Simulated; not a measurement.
Cf4+, 94 electrons, occupied as [Xe] 4f14 5d10 5f8.25 6s1.75 6p6 (fractional occupations, a model configuration). Method: scalar-relativistic Kohn-Sham, AM05, spin-polarised, spherical densities, finite nucleus; open shells are filled with parallel spins first (spin-orbit coupling, left out, can overturn this in heavy ions); Fermi nuclear charge, rms radius 5.84 fm (estimated from 0.836 A^(1/3) + 0.57 fm); computed with a radial shooting solver on a logarithmic mesh with Libxc functionals.

Radial electron density D(r) = 4 pi r^2 rho(r):

| r (bohr) | D(r) (e/bohr) | spin D(r) |
|---|---|---|
| 0.002188 | 73.21 | 0.00389 |
| 0.002919 | 94.64 | 0.00474 |
| 0.003924 | 117.1 | 0.00530 |
| 0.005234 | 135.1 | 0.00516 |
| 0.007037 | 144.4 | 0.00396 |
| 0.009385 | 141.2 | 0.00187 |
| 0.01262 | 130.2 | -0.00000927 |
| 0.01683 | 126.7 | 0.000707 |
| 0.02245 | 145.4 | 0.00518 |
| 0.03018 | 181.2 | 0.00957 |
| 0.04025 | 195.9 | 0.00607 |
| 0.05412 | 170.8 | 0.00568 |
| 0.07218 | 156.8 | 0.0680 |
| 0.09627 | 184.9 | 0.293 |
| 0.1294 | 176.6 | 0.809 |
| 0.1726 | 126.1 | 1.52 |
| 0.2321 | 134.9 | 1.66 |
| 0.3096 | 128.0 | 0.568 |
| 0.4129 | 68.46 | 0.133 |
| 0.5551 | 48.88 | 2.60 |
| 0.7404 | 41.33 | 5.83 |
| 0.9954 | 24.17 | 6.23 |
| 1.328 | 14.22 | 3.75 |
| 1.785 | 6.376 | 1.19 |
| 2.381 | 1.502 | 0.187 |
| 3.175 | 0.1461 | 0.0125 |
| 4.269 | 0.004153 | 0.000315 |

D(r) has 4 maxima, at r = 0.00750, 0.0387, 0.109, 0.264 bohr, and minima at 0.0155, 0.0682, 0.190 bohr, inside which lie 1.81, 10.77, 30.24 electrons.

Cost: the calculation behind this took 0.33 s of wall time on one thread (processor not recorded).
